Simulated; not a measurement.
Reaction (cleavage of the Si–B bond): `B[SiH2]C=N` + H₂Se → `N=C[SiH2][SeH]` + BH₃

Isolated molecules relaxed with PBE0-D4/def2-TZVP; ΔE leaves out vibrations. CCSD(T)/CBS is the MP2 limit (def2-TZVPP, def2-QZVPP) plus CCSD(T) − MP2 in def2-TZVPP, frozen cores. This one scheme is used for every species. Functionals use def2-TZVPP. For Se outer-core shells are correlated without core-valence functions, which leaves a few kJ/mol of doubt a bond. Scalar relativity is left out up to krypton. Each species was taken in one conformer, which may not be the lowest.

`B[SiH2]C=N`:

Z-matrix (Å, degrees):
```
Si
C 1 1.897
B 1 2.006 2 112.2
H 1 1.490 2 106.5 3 -127.3
H 1 1.496 2 108.4 3 115.8
N 2 1.268 1 126.1 3 122.7
H 2 1.098 1 118.0 3 -56.3
H 3 1.196 1 119.7 2 40.2
H 3 1.195 1 122.6 2 -141.7
H 6 1.023 2 111.3 1 0.8
```

H₂Se:

```xyz
3

Se    0.203   -0.432    0.491
H     0.394   -0.366   -0.962
H    -0.596    0.798    0.472
```

`N=C[SiH2][SeH]`:

Cartesian coordinates in Å:
```
N -1.411 1.280 -0.127
C -0.654 0.424 -0.680
Si 1.005 0.030 0.122
Se 1.026 -2.146 0.804
H -2.290 1.393 -0.638
H -0.940 -0.121 -1.593
H 1.239 0.975 1.237
H 2.094 0.092 -0.886
H -0.069 -1.927 1.760
```

BH₃:

Z-matrix (Å, degrees):
```
B
H 1 1.193
H 1 1.193 2 120.0
H 1 1.193 2 120.0 3 180.0
```

```json
{"level": "r2SCAN-D4", "ΔE (eV)": "-0.77"}
{"level": "PBE0-D4", "ΔE (eV)": "-0.77"}
{"level": "ωB97X-V", "ΔE (eV)": "-0.80"}
{"level": "ωB97M-V", "ΔE (eV)": "-0.84"}
{"level": "B2PLYP", "ΔE (eV)": "-0.83"}
{"level": "PBE0", "ΔE (eV)": "-0.75"}
{"level": "CCSD/def2-TZVPP", "ΔE (eV)": "-0.81"}
{"level": "HF/CBS(def2)", "ΔE (eV)": "-0.91"}
```

(1) What does CCSD(T)/CBS give? (An estimate is asked.)

Largest T1 diagnostic among the species: 0.014.

Answers

(1) Computed: -0.85 eV. The listed levels differ from it by 0.08, 0.08, 0.05, 0.01, 0.02, 0.10, 0.04, -0.06 eV.

The D4 term adds −0.04 eV with B3LYP and −0.02 eV with PBE0; it sums over pairs of atoms, weighted by their polarisabilities, and B3LYP, whose exchange is more repulsive, gets the larger term. From PBE to PBE0 (25 % exact exchange), in def2-TZVPP and without D4, ΔE moves by −0.08 eV.

B3LYP here is the variant with VWN-RPA as its local correlation; programs differ in this.

CCSD(T)/CBS has its own doubt, a few kJ/mol and more with outer-core shells, so smaller differences from it don't rank the levels.

Wall times of runs on species here (3 to 10 atoms): PBE0-D4/def2-TZVPP single point (4 runs), 0.45 to 2.6 s each on 2 to 4 threads; r2SCAN-D4/def2-TZVPP single point (4 runs), 0.9 to 4.5 s each on 2 to 4 threads; PBE0-D4/def2-TZVP vibrational analysis (3 runs), 3.5 s to 2 min each on 2 threads; CCSD(T)/def2-QZVPP single point (2 runs), 4.6 to 7.5 s each on 2 threads; PBE0-D4/def2-TZVP relaxation (4 runs), 2 to 77 s each on 2 to 4 threads; CCSD(T)/def2-TZVPP single point (4 runs), 0.85 s to 1.7 min each on 2 to 4 threads. They ran on various AMD EPYC and Arm Neoverse processors (where recorded). Some hosts were shared with other jobs. The program was a development build.
